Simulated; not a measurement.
Results of a calculation; reference values are marked as such.
All-electron atom: the mercury ion Hg11+ in [Xe] 4f14 5d1.

Code: a radial shooting solver on a logarithmic mesh with Libxc functionals. Model: Dirac Kohn-Sham, revPBE, spin-unpolarised, spherical densities, finite nucleus; open shells fill j = l - 1/2 first; Fermi nuclear charge, rms radius 5.4648 fm.

Energy parts (eV):
part                       energy
total                  -533987.15
kinetic                 615770.02
electron-nucleus      -1333122.82
Hartree                 193349.63
exchange-correlation     -9983.99

Orbitals (lengths in bohr, moments of r in powers of bohr; <r^-3> diverges for s and p1/2; r(90%) holds 90 % of the orbital's charge):
| orbital | occ. | eigenvalue (eV) | <r> | <r^4> | r(90%) | <r^-3> |
|---|---|---|---|---|---|---|
| 1s1/2 | 2 | -83198.72 | 0.01659 | 3.998e-07 | 0.0304 | - |
| 2s1/2 | 2 | -14900.13 | 0.06926 | 0.00005790 | 0.109 | - |
| 2p1/2 | 2 | -14307.92 | 0.05692 | 0.00003430 | 0.0950 | - |
| 2p3/2 | 4 | -12360.39 | 0.06559 | 0.00005384 | 0.107 | 21440 |
| 3s1/2 | 2 | -3686.482 | 0.1801 | 0.002099 | 0.265 | - |
| 3p1/2 | 2 | -3418.932 | 0.1704 | 0.001825 | 0.257 | - |
| 3p3/2 | 4 | -2987.327 | 0.1863 | 0.002544 | 0.279 | 5013 |
| 3d3/2 | 4 | -2543.318 | 0.1621 | 0.001680 | 0.252 | 877.2 |
| 3d5/2 | 6 | -2450.785 | 0.1669 | 0.001856 | 0.258 | 723.7 |
| 4s1/2 | 2 | -963.4296 | 0.3988 | 0.04660 | 0.572 | - |
| 4p1/2 | 2 | -848.4523 | 0.4007 | 0.04948 | 0.582 | - |
| 4p3/2 | 4 | -744.0307 | 0.4346 | 0.06804 | 0.630 | 1217 |
| 4d3/2 | 4 | -555.7616 | 0.4412 | 0.07977 | 0.658 | 192.1 |
| 4d5/2 | 6 | -536.2362 | 0.4522 | 0.08770 | 0.674 | 154.9 |
| 4f5/2 | 6 | -293.4937 | 0.4722 | 0.1374 | 0.752 | 33.28 |
| 4f7/2 | 8 | -289.2168 | 0.4784 | 0.1444 | 0.761 | 31.62 |
| 5s1/2 | 2 | -305.1774 | 0.8673 | 0.9832 | 1.22 | - |
| 5p1/2 | 2 | -264.9656 | 0.9143 | 1.239 | 1.30 | - |
| 5p3/2 | 4 | -243.3540 | 0.9827 | 1.640 | 1.39 | 254.7 |
| 5d3/2 | 1 | -182.9287 | 1.116 | 2.841 | 1.60 | 33.51 |
| 5d5/2 | 0 | -179.5389 | 1.138 | 3.055 | 1.63 | 27.27 |

The highest occupied level is 5d3/2 at -182.93 eV. For comparison, the ionisation energy in NIST's Atomic Spectra Database is 193 eV (semi-empirical). In exact Kohn-Sham theory the highest level is minus the ionisation energy, but local and semilocal functionals leave it too shallow, through self-interaction and a potential that decays too fast; potentials with the right tail come closer. The density falls to 0.001 e/bohr^3 at r = 2.24 bohr. Summed over all electrons, <r^2> = 17.62 bohr^2, which gives a Langevin (diamagnetic) susceptibility term of -14 x 10^-6 cm^3/mol. The electron density at the nucleus is 2.326e+06 e/bohr^3.

Beside tabulated values, note that spin-unpolarised runs miss the spin-polarisation part of the exchange energy of open shells.

Run time: the calculation behind this took 0.17 s (wall time) on one thread (processor not recorded).
